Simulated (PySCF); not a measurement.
B₂F₄, charge +2, singlet, geometry from GFN2-xTB of the parent state (a state made from the parent by changing its charge); PBE0/STO-3G (PySCF).

PySCF was given this input:
```python
from pyscf import gto, scf, dft

mol = gto.Mole()
mol.atom = '''
    F    -1.526708   -0.947127    0.671788
    B    -0.979679   -0.056707   -0.049235
    F    -1.550747    0.768993   -0.826450
    B     0.979679    0.056707    0.049235
    F     1.625689   -0.731104   -0.708384
    F     1.451766    0.909237    0.863046
'''
mol.basis = 'sto-3g'
mol.charge = 2
mol.spin = 0
mol.verbose = 5
mol.build()

mf = dft.RKS(mol)
mf.xc = 'pbe0'
mf.kernel()
mf.analyze()
```

The log (banner, timings and long lists left out):

```
PySCF version 2.14.0

[INPUT] verbose = 5
[INPUT] max_memory = 4000
[INPUT] num. atoms = 6
[INPUT] num. electrons = 44
[INPUT] charge = 2
[INPUT] spin (= nelec alpha-beta = 2S) = 0
[INPUT] symmetry False subgroup None
[INPUT] Mole.unit = angstrom
[INPUT] Symbol           X                Y                Z      unit          X                Y                Z       unit  Magmom
[...]
[INPUT] ---------------- BASIS SET ----------------
[INPUT] l, kappa, [nprim/nctr], expnt,             c_1 c_2 ...
[INPUT] B
[...]
                                8.8873622         0.53532814
                                2.405267          0.44463454
[...]
                                0.5198205         0.39951283
                                0.1690618         0.70011547
[...]
                                0.5198205         0.60768372
                                0.1690618         0.39195739
[INPUT] F
[...]
                                30.360812         0.53532814
                                8.2168207         0.44463454
[...]
                                1.5022812         0.39951283
                                0.4885885         0.70011547
[...]
                                1.5022812         0.60768372
                                0.4885885         0.39195739

nuclear repulsion = 203.013610152575
number of shells = 18
number of NR pGTOs = 90
number of NR cGTOs = 30
basis = sto-3g
ecp = {}

******** <class 'pyscf.dft.rks.RKS'> ********
method = RKS
initial guess = minao
damping factor = 0
level_shift factor = 0
DIIS = <class 'pyscf.scf.diis.CDIIS'>
diis_start_cycle = 1
diis_space = 8
diis_damp = 0
SCF conv_tol = 1e-09
SCF conv_tol_grad = None
SCF max_cycles = 50
direct_scf = True
direct_scf_tol = 1e-13
XC library pyscf.dft.libxc version 7.1.2
    S. Lehtola, C. Steigemann, M. J. T. Oliveira, and M. A. L. Marques,  SoftwareX 7, 1–5 (2018)
XC functionals = pbe0
    C. Adamo and V. Barone,  J. Chem. Phys. 110, 6158 (1999)
    M. Ernzerhof and G. E. Scuseria,  J. Chem. Phys. 110, 5029 (1999)
radial grids:
    Treutler-Ahlrichs [JCP 102, 346 (1995); DOI:10.1063/1.469408] (M4) radial grids

becke partition: Becke, JCP 88, 2547 (1988); DOI:10.1063/1.454033
pruning grids: <function nwchem_prune>
grids dens level: 3
symmetrized grids: False
atomic radii adjust function: <function treutler_atomic_radii_adjust>
small_rho_cutoff = 0
Set gradient conv threshold to 3.16228e-05
Initial guess from minao.
atom F rad-grids = 75, ang-grids = [ 50  50  50  50  50  50  50  50  50  50  50  50  50  50  50  50  50  50
  50  50  50  50  86  86  86  86  86  86  86  86  86 266 266 266 266 266
 266 302 302 302 302 302 302 302 302 302 302 302 302 302 302 302 302 302
 302 302 266 266 266 266 266 266 266 266 266 266 266 266 266 266 266 266
 266 266 266]
atom B rad-grids = 75, ang-grids = [ 50  50  50  50  50  50  50  50  50  50  50  50  50  50  50  50  50  50
  50  50  50  50  50  86  86  86  86  86  86  86  86  86 266 266 266 266
 266 266 266 302 302 302 302 302 302 302 302 302 302 302 302 302 302 302
 302 302 302 302 266 266 266 266 266 266 266 266 266 266 266 266 266 266
 266 266 266]
tot_boxes 2016, boxes in each direction [12 10 10]
Padding 4 grids
tot grids = 85144
nelec by numeric integration = 45.29594497133144
E1 = -1013.2094647012095  E2 = 366.98547811811244  Ecoul = 416.3084898817028  Exc = -49.32301176359037
init E= -443.210376430522
cond(S) = 6.034015318565972
[...]
  mo_energy =
[-2.48772403e+01 -2.48772341e+01 -2.48770893e+01 -2.48770788e+01
 -6.64002409e+00 -6.63930872e+00 -1.46750649e+00 -1.45773553e+00
 -1.41509027e+00 -1.41473439e+00 -7.07900226e-01 -6.87018778e-01
 -6.32689596e-01 -6.31678788e-01 -6.12522319e-01 -5.90644040e-01
 -5.89812407e-01 -5.63885470e-01 -5.28086357e-01 -5.27760342e-01
 -5.21081516e-01 -5.20850241e-01 -2.98945753e-01 -2.43900702e-03
  7.62688049e-03  1.71817686e-01  2.92830300e-01  3.52209723e-01
  4.85109541e-01  5.05146416e-01]
nelec by numeric integration = 43.999995265264026
[...]
converged SCF energy = -441.595861147804
Total Energy =                        -441.595861147804442
[...]
1 B 2px          0.00038  -0.00013   0.32229  -0.04398  -0.04581
1 B 2py         -0.01999   0.01757   0.01865   0.32876   0.45141
1 B 2pz          0.01531  -0.01758   0.01619   0.49639   0.39161
2 F 1s          -0.00027   0.00027   0.00083  -0.00042   0.00045
2 F 2s          -0.01125   0.01116  -0.00510   0.02053  -0.02179
2 F 2px         -0.35620   0.36344  -0.39741   0.07049  -0.03302
2 F 2py         -0.25229   0.30150  -0.00865  -0.18716  -0.15185
2 F 2pz          0.22904  -0.18206  -0.03230  -0.17715  -0.21390
3 B 1s          -0.00000  -0.00000  -0.00550   0.00000  -0.00000
3 B 2s           0.00001   0.00001   0.27809  -0.00000   0.00000
3 B 2px          0.00196   0.00183  -0.32229  -0.00377  -0.00855
3 B 2py         -0.01965  -0.01618  -0.01866  -0.35289   0.47026
3 B 2pz         -0.01663  -0.01787  -0.01620   0.48151  -0.37153
4 F 1s           0.00027   0.00026   0.00083  -0.00042  -0.00045
4 F 2s           0.01154   0.01087  -0.00510   0.02053   0.02178
4 F 2px         -0.34057  -0.33436   0.39864  -0.05336  -0.05332
4 F 2py         -0.24740  -0.28475   0.00929   0.19581  -0.16213
4 F 2pz         -0.28090  -0.22394   0.00700  -0.17373   0.20194
5 F 1s          -0.00027  -0.00026   0.00083   0.00042   0.00045
5 F 2s          -0.01155  -0.01087  -0.00510  -0.02053  -0.02178
5 F 2px          0.39312   0.38560   0.39574   0.04756   0.05118
5 F 2py         -0.20489  -0.24309   0.03670   0.20166  -0.15608
5 F 2pz         -0.24408  -0.18774   0.03293  -0.16866   0.20720
               #26       #27       #28       #29       #30
0 F 1s           0.00183   0.00320  -0.00283  -0.00322  -0.00324
0 F 2s          -0.06116  -0.13787   0.12701   0.15356   0.15418
0 F 2px         -0.16657   0.00210  -0.03850   0.16208   0.16369
0 F 2py         -0.07594  -0.18885   0.17711   0.15290   0.11466
0 F 2pz          0.04943   0.16481  -0.15827  -0.07697  -0.12104
1 B 1s          -0.01469  -0.00889   0.00527   0.00000   0.00000
1 B 2s           0.54571   0.42170  -0.25919  -0.00000  -0.00000
1 B 2px          0.34909  -0.39689   0.53196   0.00224  -0.01396
1 B 2py          0.02021  -0.02297   0.03079   0.36075   0.50248
1 B 2pz          0.01754  -0.01995   0.02674  -0.45997  -0.30089
2 F 1s           0.00183   0.00320  -0.00283   0.00322   0.00324
2 F 2s          -0.06116  -0.13787   0.12701  -0.15356  -0.15417
2 F 2px         -0.16843  -0.00320  -0.03348  -0.17009  -0.16288
2 F 2py          0.05655   0.18879  -0.18128   0.13367   0.09576
2 F 2pz         -0.06627  -0.16487   0.15465  -0.09366  -0.13745
3 B 1s           0.01469  -0.00889  -0.00527  -0.00000   0.00000
3 B 2s          -0.54571   0.42167   0.25924   0.00001  -0.00001
3 B 2px          0.34909   0.39682   0.53202  -0.04342   0.04440
3 B 2py          0.02021   0.02296   0.03079   0.33762  -0.48712
3 B 2pz          0.01755   0.01994   0.02673   0.47517  -0.32251
4 F 1s          -0.00183   0.00320   0.00283  -0.00322   0.00324
4 F 2s           0.06116  -0.13785  -0.12703   0.15355  -0.15419
4 F 2px         -0.17421   0.01969  -0.01782  -0.17870   0.17573
4 F 2py          0.05362  -0.18043  -0.17340   0.12930  -0.08928
4 F 2pz          0.05226  -0.17284  -0.16593   0.08311  -0.12549
5 F 1s          -0.00183   0.00320   0.00283   0.00322  -0.00324
5 F 2s           0.06116  -0.13785  -0.12703  -0.15355   0.15419
5 F 2px         -0.16078  -0.01858  -0.05415   0.15343  -0.15086
5 F 2py         -0.07301   0.18049   0.16923   0.14853  -0.10819
5 F 2pz         -0.06909   0.17289   0.16231   0.09981  -0.14191
 ** Mulliken pop on meta-lowdin orthogonal AOs  **
 ** Mulliken pop  **
[...]
 ** Mulliken atomic charges  **
charge of    0F =      0.30877
charge of    1B =      0.38247
charge of    2F =      0.30877
charge of    3B =      0.38248
charge of    4F =      0.30876
charge of    5F =      0.30875

WARN: System has nonzero charge 2; the dipole moment is origin-dependent.
Location of origin: [0. 0. 0.]

Dipole moment(X, Y, Z, Debye): -0.00014, -0.00005, -0.00006
```
